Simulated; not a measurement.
All-electron atom: Rf II in [Rn] 5f14 6d1 6f2 (not the ground configuration).

All-electron calculation, scalar-relativistic Kohn-Sham, exchange-only r2SCAN, spin-polarised, spherical densities, finite nucleus; open shells are filled with parallel spins first (spin-orbit coupling, left out, can overturn this in heavy ions); meta-GGA in the generalised Kohn-Sham scheme; Fermi nuclear charge, rms radius 5.95 fm (estimated from 0.836 A^(1/3) + 0.57 fm). Program: a radial shooting solver on a logarithmic mesh with Libxc functionals.

Energy parts (hartree):
part                   energy
total             -38457.7561
kinetic            48111.7253
electron-nucleus  -99951.0532
Hartree            13966.8294
exchange            -585.2576

Orbitals (lengths in bohr, moments of r in powers of bohr; r(max) is where P^2 peaks; r(90%) holds 90 % of the orbital's charge):
| orbital | occ. | eigenvalue (hartree) | <r^2> | r(max) | r(90%) | <1/r> |
|---|---|---|---|---|---|---|
| 1s up | 1 | -5800.021 | 0.0001811 | 0.006350 | 0.0211 | 156.3 |
| 1s down | 1 | -5800.022 | 0.0001811 | 0.006350 | 0.0211 | 156.3 |
| 2s up | 1 | -1141.791 | 0.002659 | 0.03946 | 0.0741 | 36.95 |
| 2s down | 1 | -1141.790 | 0.002659 | 0.03946 | 0.0741 | 36.95 |
| 2p up | 3 | -899.6741 | 0.002577 | 0.03520 | 0.0752 | 28.36 |
| 2p down | 3 | -899.6732 | 0.002577 | 0.03520 | 0.0752 | 28.36 |
| 3s up | 1 | -300.3163 | 0.01711 | 0.1129 | 0.180 | 13.41 |
| 3s down | 1 | -300.3166 | 0.01711 | 0.1129 | 0.180 | 13.41 |
| 3p up | 3 | -234.7157 | 0.01948 | 0.1190 | 0.194 | 11.06 |
| 3p down | 3 | -234.7159 | 0.01948 | 0.1190 | 0.194 | 11.06 |
| 3d up | 5 | -188.2745 | 0.01647 | 0.09809 | 0.184 | 10.07 |
| 3d down | 5 | -188.2741 | 0.01647 | 0.09809 | 0.184 | 10.07 |
| 4s up | 1 | -82.63201 | 0.07708 | 0.2502 | 0.373 | 5.874 |
| 4s down | 1 | -82.63158 | 0.07708 | 0.2502 | 0.373 | 5.874 |
| 4p up | 3 | -61.26929 | 0.09361 | 0.2737 | 0.414 | 4.972 |
| 4p down | 3 | -61.26901 | 0.09361 | 0.2737 | 0.414 | 4.972 |
| 4d up | 5 | -43.47219 | 0.1011 | 0.2762 | 0.437 | 4.471 |
| 4d down | 5 | -43.47174 | 0.1011 | 0.2762 | 0.437 | 4.471 |
| 4f up | 7 | -25.97313 | 0.09412 | 0.2354 | 0.436 | 4.122 |
| 4f down | 7 | -25.97275 | 0.09412 | 0.2354 | 0.436 | 4.122 |
| 5s up | 1 | -20.06060 | 0.3110 | 0.5066 | 0.742 | 2.723 |
| 5s down | 1 | -20.05916 | 0.3110 | 0.5066 | 0.742 | 2.723 |
| 5p up | 3 | -13.18264 | 0.4053 | 0.5703 | 0.852 | 2.292 |
| 5p down | 3 | -13.18182 | 0.4053 | 0.5703 | 0.852 | 2.292 |
| 5d up | 5 | -6.94766 | 0.5384 | 0.6318 | 0.998 | 1.939 |
| 5d down | 5 | -6.94731 | 0.5383 | 0.6318 | 0.998 | 1.939 |
| 5f up | 7 | -1.23803 | 1.057 | 0.7399 | 1.47 | 1.410 |
| 5f down | 7 | -1.23200 | 1.039 | 0.7395 | 1.46 | 1.416 |
| 6s up | 1 | -3.48414 | 1.469 | 1.051 | 1.63 | 1.167 |
| 6s down | 1 | -3.47516 | 1.459 | 1.050 | 1.62 | 1.171 |
| 6p up | 3 | -1.85086 | 2.344 | 1.282 | 2.08 | 0.8948 |
| 6p down | 3 | -1.82523 | 2.304 | 1.277 | 2.06 | 0.9027 |
| 6d up | 1 | -0.57493 | 5.768 | 1.802 | 3.39 | 0.5676 |
| 6d down | 0 | -0.51208 | 5.380 | 1.763 | 3.26 | 0.5873 |
| 6f up | 2 | -0.10100 | 51.31 | 5.690 | 10.1 | 0.1773 |
| 7s up | 0 | -0.63957 | 9.215 | 2.572 | 4.11 | 0.4397 |
| 7s down | 0 | -0.55449 | 8.865 | 2.528 | 4.03 | 0.4504 |
| 7p up | 0 | -0.37013 | 16.76 | 3.463 | 5.55 | 0.3192 |
| 7d up | 0 | -0.15856 | 43.42 | 5.634 | 8.99 | 0.2059 |

The highest occupied level is 6f up at -2.748 eV. The configuration is held as typed, so some empty levels lie below it. The electron density at the nucleus is 1.95e+07 e/bohr^3 (large components only). Summed over all electrons, <r^2> = 151.8 bohr^2, which gives a Langevin (diamagnetic) susceptibility term of -120 x 10^-6 cm^3/mol. Spin moment in Bohr magnetons: 3.

The calculation behind this took 0.45 s of wall time on one thread (processor not recorded).
